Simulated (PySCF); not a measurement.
## Distorted geometries of Ac(HCOO)3

Ac(HCOO)3 (singlet). PySCF 2.14.0, RKS PBE, Ac Stuttgart RSC 1997 with ECP60, O def2-SVP, C def2-SVP, H def2-SVP; non-relativistic Hamiltonian with scalar-relativistic core potentials where named; density fitting; no spin-orbit coupling. Relaxed geometry:

```xyz
13

Ac    0.0000    0.0000    0.0000
O     2.2854   -0.1481    1.1084
O     2.2854    0.1481   -1.1084
C     2.8984    0.0000    0.0000
H     4.0197    0.0000    0.0000
O    -1.0144    2.0532    1.1084
O    -1.2709    1.9051   -1.1084
C    -1.4492    2.5101    0.0000
H    -2.0099    3.4812    0.0000
O    -1.2709   -1.9051    1.1084
O    -1.0144   -2.0532   -1.1084
C    -1.4492   -2.5101    0.0000
H    -2.0099   -3.4812    0.0000
```

Question: Order these distorted geometries by energy above the relaxed one, lowest first.
A.
```xyz
13

Ac    0.2170   -0.0503   -0.1758
O     2.5916   -0.0521    1.0357
O     2.2360    0.3508   -1.0915
C     2.5516   -0.2718   -0.1965
H     3.9250    0.0231   -0.0976
O    -0.9895    2.0574    1.2760
O    -1.0755    1.9821   -1.0526
C    -1.3287    2.6985    0.1554
H    -2.1478    3.3873   -0.1142
O    -1.2298   -1.8891    1.0594
O    -1.1368   -2.1709   -1.0959
C    -1.4475   -2.4784   -0.0087
H    -2.1655   -3.5866    0.3063
```
B.
```xyz
13

Ac    0.2651   -0.0037   -0.0994
O     2.2623   -0.4065    1.2217
O     2.0094    0.1456   -0.9503
C     2.7439    0.0881    0.2460
H     4.2906   -0.1329   -0.0132
O    -1.0106    2.0140    1.1540
O    -1.5759    1.7900   -1.2246
C    -1.5724    2.3957   -0.1571
H    -2.0466    3.6821   -0.1201
O    -0.9757   -1.8049    1.1541
O    -1.0036   -2.0417   -1.1567
C    -1.3146   -2.2947   -0.0779
H    -2.0719   -3.4312    0.0235
```
C.
```xyz
13

Ac    0.0130    0.0080    0.0543
O     2.3129   -0.1712    1.0652
O     2.3452    0.1004   -1.1675
C     2.9736    0.0343    0.0491
H     4.0255    0.0169    0.0347
O    -0.9877    2.0250    1.0421
O    -1.3733    1.8774   -1.0884
C    -1.4979    2.5234   -0.1071
H    -2.0047    3.5023    0.0542
O    -1.2382   -1.9463    1.1149
O    -1.1529   -2.0185   -1.0496
C    -1.4182   -2.5101   -0.0467
H    -1.9972   -3.4415    0.0448
```

Answer: C (1.47 eV), B (7.60 eV), A (8.39 eV).

Question: Which forces (eV/Å) act in the one that lies 7.60 eV up?

Answer: 
```
Ac  -13.12   0.45   3.73
O     0.00   0.24   2.78
O    10.27   1.75  -1.42
C     5.85  -2.37  -5.21
H    -3.73   1.23   0.73
O    -1.37   0.39  -5.84
O     0.57  -0.87   0.22
C     0.57   3.37   5.21
H     1.09  -3.48  -0.02
O    -0.24  -0.48  -3.84
O     2.92   3.25  -7.51
C    -4.35  -6.28  11.10
H     1.54   2.81   0.07
```
Forces carry noise of the integration grid, about 0.01 to 0.03 eV/Å.

Cost: 4 timed runs behind this (inputs of 13 atoms) took 20 s to 2.4 min of wall time each, on 4 threads of Arm Neoverse V1. The hosts were shared with other jobs, which can slow a run.
